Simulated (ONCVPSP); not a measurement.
# actinium (Ac), ONCV: configuration errors across variants

Ac (Z = 89), optimised norm-conserving Vanderbilt (ONCV), made with ONCVPSP 4.0.1 (LDA (Perdew-Wang 92), scalar-relativistic). Core [Rn], reference 6d1 7s1.75 7p0.25. Waves: 7s: rc 3.85 bohr, ncon 5, nbas 8, qcut 1.6 1/bohr, 1 projector; 7p: rc 4.00 bohr, ncon 4, nbas 9, qcut 1.6 1/bohr, 2 projectors, debl 3.1 Ha; 6d: rc 2.90 bohr, ncon 3, nbas 6, qcut 3.5 1/bohr, 2 projectors, debl 3.1 Ha; f scattering state at 0.36 Ha: rc 3.20 bohr, ncon 3, nbas 6, qcut 3.8 1/bohr, 2 projectors, debl 2.7 Ha. Local part: polynomial inside 2.25 bohr (lpopt 5, dvloc0 6 Ha). Core correction: Teter function, fcfact 4.25, rcfact 1.45.

In the f channel the program set the typed energies aside and used -0.016, 2.684 Ha.

All-electron excitation energies from the reference (eV): (1) 6d1 7s2 7p0 -0.713; (2) 6d1 7s1 7p0 5.740; (3) 6d1 7s0 7p0 17.262; (4) 6d1 7s0 7p2 5.325.

2 further variants failed, have other tests or too few solved ones, and are left out.

A true bound ghost makes a file unfit for plane-wave use even where its test errors are small: the radial tests pick states by their node count and pass the ghost by.

Errors AE − PS in meV (a dash: test not solved or not reliable):

| change | (1) | (2) | (3) | (4) | bound ghosts | GHOST(+) flags above zero |
| --- | --- | --- | --- | --- | --- | --- |
| base | -0.5 | -22 | -167 | -27 | none | p, f |
| all radii but the core radius scaled by about 0.92 (s 3.56, p 3.70, d 2.68, f 2.96 bohr); local potential polynomial inside 2.08 bohr (lpopt 5, dvloc0 6 Ha) | -0.4 | -22 | -171 | -23 | none | p |
| all radii but the core radius scaled by about 1.05 (s 4.04, p 4.20, d 3.04, f 3.36 bohr); local potential polynomial inside 2.36 bohr (lpopt 5, dvloc0 6 Ha) | -0.5 | -22 | -166 | -37 | none | p, d |
| all radii but the core radius scaled by about 1.17 (s 4.48, p 4.66, d 3.38, f 3.74 bohr); local potential polynomial inside 2.62 bohr (lpopt 5, dvloc0 6 Ha) | -0.6 | -23 | -171 | -44 | none | p |
| all radii but the core radius scaled by about 1.24 (s 4.78, p 4.96, d 3.60, f 3.96 bohr); local potential polynomial inside 2.80 bohr (lpopt 5, dvloc0 6 Ha) | -0.7 | -24 | -181 | -50 | none | s, p |
| all radii but the core radius scaled by about 1.34 (s 5.14, p 5.34, d 3.88, f 4.28 bohr); local potential polynomial inside 3.00 bohr (lpopt 5, dvloc0 6 Ha) | +0.9 | +28 | -201 | -58 | s | p |

Task: Give the same row for: all radii but the core radius scaled by about 1.12 (s 4.30, p 4.46, d 3.24, f 3.56 bohr); local potential polynomial inside 2.50 bohr (lpopt 5, dvloc0 6 Ha).

Result: -0.5, -23, -168, -41; bound ghosts: none; GHOST(+) flags above zero: none.

Run times: 7 timed runs behind this took 6.4 to 11 s of wall time each (median 7.1 s), on one thread (processor not recorded).
